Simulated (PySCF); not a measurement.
# Dipole moment and polarisability of `FC(F)O[C@@H]1C=C[CH2][GeH2]1`

Compound: C5H8F2GeO.
Structure used (PBE0-D3(BJ)/def2-SVP), in Å, numbered top down from 1:
```xyz
17
C5H8F2GeO angstrom
F      2.4493   -0.7573   -1.2504
C      2.8174   -0.8211    0.0584
F      3.7175   -1.7933    0.1765
O      1.7661   -1.1308    0.8389
C      0.7579   -0.1260    0.9089
C     -0.1226   -0.3885    2.0911
C     -1.4561   -0.3526    1.9565
C     -2.0906   -0.0691    0.6245
Ge    -0.5478   -0.1075   -0.6033
H      3.2814    0.1538    0.3118
H      1.2518    0.8620    1.0143
H      0.3540   -0.5984    3.0545
H     -2.0973   -0.5265    2.8284
H     -2.5730    0.9232    0.6123
H     -2.8770   -0.8013    0.3821
H     -0.4720   -1.3933   -1.4357
H     -0.4291    1.1373   -1.4994
```

Level: CAM-B3LYP/def2-SVPD (PySCF), static field, nuclei fixed, core orbitals frozen in the response. The polarisability tensor in these axes (au):

```
x   108.72  -4.23  -2.58
y    -4.23  75.46  -2.21
z    -2.58  -2.21  94.18
```

Question: Give the principal values, the mean and the anisotropy Δα = √{½[(α1 − α2)² + (α2 − α3)² + (α1 − α3)²]}.

Answer: Principal values 74.60, 94.16 and 109.59 au; mean 92.78 au = 13.75 Å³ = 15.30 × 10⁻⁴⁰ C²·m²/J; Δα = 30.37 au (33 % of the mean).

Question: What is the dipole moment, and where does it point?

Answer: (-1.81, 2.32, 1.09) D, 3.14 D in size, pointing from the negative to the positive side. Measured along this direction, the outermost atoms are F3 at the negative end and H14 at the positive end.

Question: In TDDFT the mean static polarisability is Σ f/ω² over all singlet excitations (ω in hartree). How much of it do the 10 lowest give? Their energies (eV) and oscillator strengths: 6.47, 0.0486; 6.87, 0.0073; 7.01, 0.0564; 7.27, 0.0911; 7.44, 0.0075; 7.75, 0.0425; 7.80, 0.0173; 7.85, 0.0207; 7.94, 0.0125; 8.06, 0.1153.

Answer: They add up to 5.64 au, 6.1 % of the 92.78 au; the largest single term is 1.31 au, from the state at 8.06 eV. Terms in order: 0.86, 0.11, 0.85, 1.27, 0.10, 0.52, 0.21, 0.25, 0.15, 1.31 au. Higher excitations give the rest. The strengths listed sum to 0.419.

Question: How large is μ²/3kT at 250 K beside α?

Answer: In Gaussian units μ²/3kT = 94.98 Å³ against 13.75 Å³, a ratio of 6.91; the Debye molar polarisation (4π/3)N_A(α + μ²/3kT) is 274.3 cm³/mol, leaving out the vibrational part.

Question: Rayleigh depolarisation ratio (linearly polarised light, static tensor)?

Answer: ρ = 3Δα²/(45ᾱ² + 4Δα²) = 2766.6/(387396 + 3688.8) = 0.00707.

Isolated species at its PBE0-D3(BJ)/def2-SVP geometry (one conformer only). The calculation is non-relativistic, for germanium too.

These values come from a run that also computed excited states and ΔSCF ions. Time: 10 min of wall time (with the writing of density and orbital grids); peak memory 1.4 GiB. Hardware: one thread of an Arm Neoverse N1, no GPU, on a shared host.
